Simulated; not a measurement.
Values are calculated unless marked as measured or tabulated.
The plutonium ion Pu3+, configuration [Rn] 5f5. Code: a radial shooting solver on a logarithmic mesh with Libxc functionals. Model: Dirac Kohn-Sham, PW91, spin-unpolarised, spherical densities, point nucleus; open shells fill j = l - 1/2 first.

Unscreened Slater integrals over Kohn-Sham orbitals (cm^-1). Large and small components are both included. Empty in this configuration: 5f7/2.

integral,value
"F0(5f5/2,5f5/2)",155650
"F2(5f5/2,5f5/2)",76814
"F4(5f5/2,5f5/2)",49859
"F0(5f5/2,6p3/2)",124760
"F2(5f5/2,6p3/2)",55460
"G2(5f5/2,6p3/2)",36817
"G4(5f5/2,6p3/2)",27181
"F0(5f5/2,6p1/2)",136830
"G2(5f5/2,6p1/2)",48935
"F0(5f5/2,6s1/2)",145970
"G3(5f5/2,6s1/2)",47319
"F0(5f5/2,5f7/2)",153670
"F2(5f5/2,5f7/2)",75745
"F4(5f5/2,5f7/2)",49126
"G2(5f5/2,5f7/2)",75657
"G4(5f5/2,5f7/2)",49080
"G6(5f5/2,5f7/2)",35901
"F0(6p3/2,6p3/2)",111000
"F2(6p3/2,6p3/2)",60954
"F0(6p3/2,6p1/2)",117810
"G2(6p3/2,6p1/2)",60696
"F0(6p3/2,6s1/2)",122410
"G1(6p3/2,6s1/2)",72218
"F0(6p3/2,5f7/2)",123850
"F2(6p3/2,5f7/2)",55812
"G2(6p3/2,5f7/2)",38070
"G4(6p3/2,5f7/2)",27947
"F0(6p1/2,6p1/2)",126750
"F0(6p1/2,6s1/2)",133000
"G1(6p1/2,6s1/2)",91497
"F0(6p1/2,5f7/2)",135610
"G4(6p1/2,5f7/2)",35853
"F0(6s1/2,6s1/2)",140580
"F0(6s1/2,5f7/2)",144480
"G3(6s1/2,5f7/2)",47770
"F0(5f7/2,5f7/2)",151760
"F2(5f7/2,5f7/2)",74764
"F4(5f7/2,5f7/2)",48466
"F6(5f7/2,5f7/2)",35439

The run behind this took 0.36 s (wall time) on one thread (processor not recorded).
